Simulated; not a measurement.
A set of 12 reactions (substitution), with CCSD(T)/CBS values in kJ/mol:

| reaction | ΔE |
| --- | --- |
| `CCOC(=O)CC` + H₂S → `CCS` + `CCOC=O` | 39.4 |
| `C/C(F)=[CH]\[ZnH]` + H–F → `C/C(F)=C\F` + `[ZnH2]` | 108.9 |
| `CO[Si](N)(F)F` + `[BH2][AlH][OH]` → `[BH2][AlH][O]C` + `N[Si](O)(F)F` | 7.1 |
| `BC(N)=O` + CH₃NH₂ → `CNC(N)=O` + BH₃ | -1.5 |
| `O=[C](O)[GeH3]` + `O[SiH3]` → `O=C(O)O[SiH3]` + GeH₄ | -16.2 |
| `BC(F)C[SiH3]` + `C#CO` → `BC(F)OC#C` + `C[SiH3]` | 30.2 |
| `CCCCCC` + H–F → `CCF` + `CCCC` | 38.0 |
| `CCCCCC(C)(C)C` + H₂S → `CC(C)(C)CS` + `CCCC` | 2.9 |
| `CC(=S)CF` + `O[SiH2]O` → `CC(=S)O[SiH2]O` + `CF` | 20.8 |
| `CCCCCCCC` + NH₃ → `CCCCN` + `CCCC` | 36.9 |
| `N=C(N)N` + CH₃SH → `CSC(=N)N` + NH₃ | 4.6 |
| `C[O][In]([SH])[O]C` + `O[Si](O)(Cl)Cl` → `CO[Si](O)(Cl)Cl` + `C[O][In]([OH])[SH]` | -12.0 |

Isolated molecules relaxed with PBE0-D4/def2-TZVP; ΔE leaves out vibrations. CCSD(T)/CBS adds triple-zeta CCSD(T) − MP2 to the extrapolated MP2 energy (def2 sets, frozen cores). This one scheme is used for every species. Double bonds are as drawn, so ΔE can hold a change between cis and trans. Functionals use def2-TZVPP. B3LYP here is the variant with VWN-RPA as its local correlation; programs differ in this. Elements past krypton have def2 core potentials. For Ge, In outer-core shells are correlated without core-valence functions, which leaves a few kJ/mol of doubt a bond. Scalar relativity is left out up to krypton. Each species was taken in one conformer, which may not be the lowest. Close contacts that the SMILES don't draw, and that count in the energies: O···B 1.68 Å in `BC(N)=O`.

Question: Give the mean, mean absolute and largest difference (level minus CCSD(T)/CBS, kJ/mol) for: PBE-D4, ωB97X-V, ωB97M-V, B2PLYP, r2SCAN, PBE0, B3LYP, CCSD/def2-TZVPP, CCSD(T)/def2-TZVPP, HF/def2-QZVPP, SCS-MP2/def2-QZVPP, HF/CBS(def2), MP2/CBS(def2), CCSD/CBS(def2). (Estimate.)

Answer: The calculation gave: 
| level | mean | mean absolute | largest |
| --- | --- | --- | --- |
| PBE-D4 | -4.3 | 7.6 | -19.2 |
| ωB97X-V | -5.4 | 7.2 | -22.9 |
| ωB97M-V | -3.3 | 5.3 | -19.2 |
| B2PLYP | -5.7 | 6.6 | -20.5 |
| r2SCAN | -5.7 | 7.3 | -20.8 |
| PBE0 | -5.1 | 8.2 | -19.8 |
| B3LYP | -8.9 | 10.9 | -34.7 |
| CCSD/def2-TZVPP | -2.0 | 4.6 | -10.3 |
| CCSD(T)/def2-TZVPP | -1.2 | 2.6 | -6.5 |
| HF/def2-QZVPP | -14.0 | 19.4 | -41.2 |
| SCS-MP2/def2-QZVPP | -1.6 | 2.2 | -5.1 |
| HF/CBS(def2) | -14.0 | 19.4 | -41.1 |
| MP2/CBS(def2) | 2.4 | 4.6 | 18.2 |
| CCSD/CBS(def2) | -0.8 | 2.3 | 6.1 |

The largest T1 diagnostic in the set is 0.016, for `BC(N)=O` (customary mark 0.02).

CCSD(T)/CBS is a level of theory with its own doubt, and the functionals carry their triple-zeta basis error, so these figures describe this set and don't rank the functionals.

Wall-clock times of runs on species here (2 to 29 atoms): PBE-D4/def2-TZVPP single point (43 runs), 0.2 to 15 s each on 2 to 6 threads, plus one NVIDIA H100 GPU for 8 of the runs; wB97X-V/def2-TZVPP single point (43 runs), 0.4 to 22 s each on 2 to 6 threads, plus one NVIDIA H100 GPU for 8 of the runs; MP2/def2-QZVPP single point (32 runs), 2.8 to 49 s each on 2 to 6 threads, plus one NVIDIA H100 GPU for 10 of the runs; PBE0-D4/def2-TZVP vibrational analysis (29 runs), 1.2 s to 5.4 min each on 2 to 4 threads, plus one NVIDIA H100 GPU for one of the runs. They ran on various AMD EPYC, Arm Neoverse and Intel Xeon processors (where recorded). Some hosts and some GPUs were shared, and the program was a development build.
